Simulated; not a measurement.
Consider the ligand exchange at the As–N bond: `N[AsH]O` + CH₃NH₂ → `CN[AsH]O` + NH₃.

Computed with an electronic-structure code on PBE0-D4/def2-TZVP structures; ΔE is electronic, products minus reactants. CCSD(T)/CBS adds triple-zeta CCSD(T) − MP2 to the extrapolated MP2 energy (def2 sets, frozen cores). This one scheme is used for every species. DFT in def2-TZVPP. B3LYP here is the variant with VWN-RPA as its local correlation; programs differ in this. For As outer-core shells are correlated without core-valence functions, which leaves a few kJ/mol of doubt a bond. Scalar relativity is left out up to krypton. Each species was taken in one conformer, which may not be the lowest.

```
   species  B3LYP-D4 energy (Eh)
 `N[AsH]O`           -2368.38338
    CH₃NH₂             -95.90760
`CN[AsH]O`           -2407.70554
       NH₃             -56.58929
```

(1) Work out ΔE.

Largest T1 diagnostic among the species: 0.012.

Answers

(1) ΔE = (-2407.70554) + (-56.58929) − (-2368.38338) − (-95.90760) = -0.00385 Eh = -10.1 kJ/mol. CCSD(T)/CBS gives -12.1 kJ/mol.

In def2-TZVPP, CCSD(T) changes the Hartree–Fock value by −10.4 kJ/mol (the triples alone add −1.9 kJ/mol) and MP2 changes it by −12.7 kJ/mol. The D4 term adds −5.6 kJ/mol with B3LYP and −3.1 kJ/mol with PBE0; it sums over pairs of atoms, weighted by their polarisabilities, and B3LYP, whose exchange is more repulsive, gets the larger term.

Wall-clock times of runs on species here (4 to 10 atoms): PBE0-D4/def2-TZVPP single point (4 runs), 0.46 to 4.1 s each; CCSD(T)/def2-TZVPP single point (4 runs), 1.6 s to 3.7 min each. They ran on 2 to 4 threads of various AMD EPYC and Arm Neoverse processors (where recorded). Some hosts were shared, so the times are rough. The program was a development build.
